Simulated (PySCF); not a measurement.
In(F)3(OH2) (F3H2InO), SMILES O.[In]([F])([F])[F] (of its parts, which are bonded in the computed structure), neutral, multiplicity 1.

Coordinates come from a B3LYP-D3(BJ)/def2-SVP optimisation. A frequency run showed that this geometry is not a minimum. The structure was generated by enumeration; whether it is a known compound was not checked. The def2 effective core potentials stand for the cores of In; spin–orbit coupling is left out.

The numbers are results of PySCF with IEF-PCM-M06-2X/def2-SVP, not measurements.

The values are the electrostatic part of the solvation free energy, E(continuum) − E(gas) at the gas-phase geometry, in a cavity of scaled van der Waals radii (PySCF's table); cavitation and dispersion terms are not included. A continuum can't describe solvent molecules that bind to the metal. In vacuum the orbital gap is 10.75 eV. The dipole moment in vacuum is 3.62 D.

```json
[
 {"solvent": "water", "ε": "78.36", "ΔG(elec) (kcal/mol)": "-18.3", "dipole (D)": "4.07", "gap (eV)": "10.95"},
 {"solvent": "chlorobenzene", "ε": "5.70", "ΔG(elec) (kcal/mol)": "-14.1", "dipole (D)": "3.98", "gap (eV)": "10.97"},
 {"solvent": "acetonitrile", "ε": "35.69", "ΔG(elec) (kcal/mol)": "-17.9", "dipole (D)": "4.06", "gap (eV)": "10.95"}
]
```
